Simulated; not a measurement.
Reactions of BH6NOSi (`NBO[SiH3]`).

Program: an electronic-structure code. Geometries: PBE0-D4/def2-TZVP. ΔE: electronic, gas phase. CCSD(T)/CBS is the MP2 limit (def2-TZVPP, def2-QZVPP) plus CCSD(T) − MP2 in def2-TZVPP, frozen cores. This one scheme is used for every species. Functionals use def2-TZVPP. def2 core potentials past Kr. For In, Sb outer-core shells are correlated without core-valence functions, which leaves a few kJ/mol of doubt a bond. One conformer a species, not always the lowest.

```json
{"reaction": "`NBO[SiH3]` + `[Cl][SbH2]` → `[SiH3][SbH][Cl]` + `NBO`", "CCSD(T)/CBS(def2) (kJ/mol)": "52"}
{"reaction": "`NBO[SiH3]` + `C[CH2][In]([F])[F]` → `CCBO[SiH3]` + `[NH2][In]([F])[F]`", "CCSD(T)/CBS(def2) (kJ/mol)": "109"}
{"reaction": "`NBO[SiH3]` + `C=C[SiH2]S` → `[SiH3]OBS` + `C=C[SiH2]N`", "CCSD(T)/CBS(def2) (kJ/mol)": "62"}
{"reaction": "`NBO[SiH3]` + `S=BCl` → `NB(Cl)O[SiH3]` + `B=S`", "CCSD(T)/CBS(def2) (kJ/mol)": "-12"}
{"reaction": "`NBO[SiH3]` + `FCOC[SiH3]` → `FCOBO[SiH3]` + `NC[SiH3]`", "CCSD(T)/CBS(def2) (kJ/mol)": "-19"}
{"reaction": "`NBO[SiH3]` + `C=C([SiH3])SC` → `CSBO[SiH3]` + `C=C(N)[SiH3]`", "CCSD(T)/CBS(def2) (kJ/mol)": "?"}
{"reaction": "`NBO[SiH3]` + `C[CH2][AlH][OH]` → `C[CH2][AlH][O][SiH3]` + `NBO`", "CCSD(T)/CBS(def2) (kJ/mol)": "?"}
{"reaction": "`NBO[SiH3]` + `F[SiH2]P[SiH3]` → `[SiH3]P[SiH3]` + `NBO[SiH2]F`", "CCSD(T)/CBS(def2) (kJ/mol)": "-29"}
{"reaction": "`NBO[SiH3]` + `NC(N)(F)F` → `NC(F)(F)N[SiH3]` + `NBO`", "CCSD(T)/CBS(def2) (kJ/mol)": "?"}
{"reaction": "`NBO[SiH3]` + `CC(F)F` → `FBO[SiH3]` + `CC(N)F`", "CCSD(T)/CBS(def2) (kJ/mol)": "-44"}
```

Q: Fill in the missing values. (An estimate is asked.)

A: The calculation gave: `NBO[SiH3]` + `C=C([SiH3])SC` → `CSBO[SiH3]` + `C=C(N)[SiH3]`: +64.5 kJ/mol; `NBO[SiH3]` + `C[CH2][AlH][OH]` → `C[CH2][AlH][O][SiH3]` + `NBO`: -21.2 kJ/mol; `NBO[SiH3]` + `NC(N)(F)F` → `NC(F)(F)N[SiH3]` + `NBO`: +43.9 kJ/mol.

Largest T1 diagnostic: 0.019, for `B=S`.

Wall times of runs on species here (3 to 14 atoms): PBE0-D4/def2-TZVPP single point (29 runs), 0.4 to 9.6 s each; MP2/def2-QZVPP single point (25 runs), 4.2 to 61 s each; PBE0-D4/def2-TZVP relaxation (29 runs), 2.6 s to 2.1 min each; PBE0-D4/def2-TZVP vibrational analysis (25 runs), 7 s to 5.3 min each. They ran on 2 to 4 threads of various AMD EPYC, Arm Neoverse and Intel Xeon processors (where recorded). Some hosts were shared, so the times are rough. The program was a development build.
